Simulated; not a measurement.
Species: Cd. Configuration: [Kr] 4d10 5s2. Method: scalar-relativistic Kohn-Sham, PBEsol, spin-unpolarised, spherical densities, point nucleus; computed with a radial shooting solver on a logarithmic mesh with Libxc functionals.

Unscreened Slater integrals over Kohn-Sham orbitals (cm^-1). Empty in this configuration: 5p.

F0(5s,5s): 69017
F0(5s,4d): 86095
G2(5s,4d): 12938
F0(5s,4p): 88807
G1(5s,4p): 4620.6
F0(5s,4s): 89396
G0(5s,4s): 3020.6
F0(5s,5p): 53027
G1(5s,5p): 29843
F0(4d,4d): 155360
F2(4d,4d): 76140
F4(4d,4d): 49452
F0(4d,4p): 175920
F2(4d,4p): 85757
G1(4d,4p): 107820
G3(4d,4p): 65714
F0(4d,4s): 181410
G2(4d,4s): 79274
F0(4d,5p): 59257
F2(4d,5p): 12133
G1(4d,5p): 4772.8
G3(4d,5p): 3695.3
F0(4p,4p): 205760
F2(4p,4p): 107620
F0(4p,4s): 214430
G1(4p,4s): 145350
F0(4p,5p): 60156
F2(4p,5p): 8259.1
G0(4p,5p): 1312.1
G2(4p,5p): 1623.5
F0(4s,4s): 224410
F0(4s,5p): 60365
G1(4s,5p): 1768.7
F0(5p,5p): 44547
F2(5p,5p): 22142

Run time: the run behind this took 0.16 s of wall time on one thread of Arm Neoverse N1. The host was shared with other jobs, which can slow a run.
